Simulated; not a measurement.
Mulliken charges of CH$_{3}$FSSn, SMILES `C[S][Sn][F]` from r2SCAN/def2-TZVPP (PBE0-D4/def2-TZVP geometry).

```
atom   x (Å)   y (Å)   z (Å)  charge (e)
  C1  -0.828  -0.053   0.404      -0.144
  S2  -0.179  -1.251  -0.797      -0.346
 Sn3   2.017  -0.435  -1.369       0.717
  F4   1.956   1.138  -0.208      -0.502
  H5  -0.105   0.739   0.594       0.105
  H6  -1.747   0.374   0.002       0.085
  H7  -1.052  -0.581   1.330       0.085
```

Q: By hand: the dipole of these point charges (1 e Å = 4.8032 D).

A: Σ q r = (0.397, -0.383, -0.484) e Å, of length 0.734 e Å = 3.53 D.

Q: How does the dipole of the full density compare? (Estimate.)

A: The calculation gave: (0.055, -0.138, -0.128) e Å, 0.94 D; the point charges give 3.76 times that, at 18° from its direction.

Point charges leave out the atoms' own dipoles, such as those of lone pairs, and Mulliken's split depends on the basis, so the two needn't agree.

Wall times of runs on this molecule (7 atoms): PBE0-D4/def2-TZVPP single point, 3.9 s; PBE0-D4/def2-TZVP relaxation, 37 s; PBE0-D4/def2-TZVP vibrational analysis, 2.3 min. They ran on 2 threads (processor not recorded). The program was a development build.
